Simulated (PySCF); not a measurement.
C$_{3}$H$_{7}$Si, charge +1, singlet, at the geometry of the source list (a state made from the parent by changing its charge). Base run: M062X/6-31G, TDA (PySCF).

The PySCF input:
```python
from pyscf import gto, scf, dft, tdscf

mol = gto.Mole()
mol.atom = '''
    C    -0.937200   -0.047200    0.220700
    C    -0.266600    1.191500    0.380400
    Si    1.184500   -0.225500    0.228900
    C    -0.425600   -0.921000   -0.778100
    H    -1.520500   -0.450800    1.038700
    H    -0.496800    1.780100    1.257000
    H    -0.105900    1.811700   -0.495700
    H     2.133600    0.260100   -0.746400
    H     1.508200   -0.918300    1.458100
    H    -0.295600   -0.537300   -1.784700
    H    -0.778000   -1.943200   -0.779000
'''
mol.basis = '6-31g'
mol.charge = 1
mol.spin = 0
mol.verbose = 3
mol.build()

mf = dft.RKS(mol)
mf.xc = 'm062x'
mf.kernel()
td = mf.TDA()
td.nstates = 5
td.kernel()
td.analyze()
```

Each row names what was changed in the base input (with any setting that the change needs).

```json
[
 {"change": "base", "first excitation (eV)": "5.47", "oscillator strength of the first": "0.083", "second (eV)": "6.46", "core-seconds (rough)": "90"},
 {"change": "guess vectors = 13 for 5 states", "first excitation (eV)": "5.47", "oscillator strength of the first": "0.083", "second (eV)": "6.46", "core-seconds (rough)": "80"},
 {"change": "nstates = 2", "first excitation (eV)": "5.47", "oscillator strength of the first": "0.083", "second (eV)": "6.46", "core-seconds (rough)": "50"},
 {"change": "functional = hf", "first excitation (eV)": "6.06", "oscillator strength of the first": "0.097", "second (eV)": "7.28", "core-seconds (rough)": "4"},
 {"change": "states = triplets", "first excitation (eV)": "___", "oscillator strength of the first": "-", "second (eV)": "___", "core-seconds (rough)": "80"},
 {"change": "functional = pbe0", "first excitation (eV)": "___", "oscillator strength of the first": "0.081", "second (eV)": "___", "core-seconds (rough)": "40"},
 {"change": "nstates = 10", "first excitation (eV)": "5.47", "oscillator strength of the first": "0.083", "second (eV)": "6.46", "core-seconds (rough)": "100"},
 {"change": "basis = 6-31G*", "first excitation (eV)": "5.45", "oscillator strength of the first": "0.090", "second (eV)": "6.36", "core-seconds (rough)": "200"},
 {"change": "functional = pbe", "first excitation (eV)": "___", "oscillator strength of the first": "___", "second (eV)": "___", "core-seconds (rough)": "30"},
 {"change": "functional = camb3lyp", "first excitation (eV)": "5.49", "oscillator strength of the first": "0.081", "second (eV)": "6.57", "core-seconds (rough)": "60"},
 {"change": "nstates = 15", "first excitation (eV)": "5.47", "oscillator strength of the first": "0.083", "second (eV)": "6.46", "core-seconds (rough)": "100"}
]
```

Some entries are withheld; supply them.


- states = triplets, first excitation (eV): 4.35
- states = triplets, second (eV): 5.39
- functional = pbe0, first excitation (eV): 5.55
- functional = pbe0, second (eV): 6.49
- functional = pbe, first excitation (eV): 5.39
- functional = pbe, oscillator strength of the first: 0.072
- functional = pbe, second (eV): 6.09

An iterative solver can miss low states, so a row lists the states that it found.
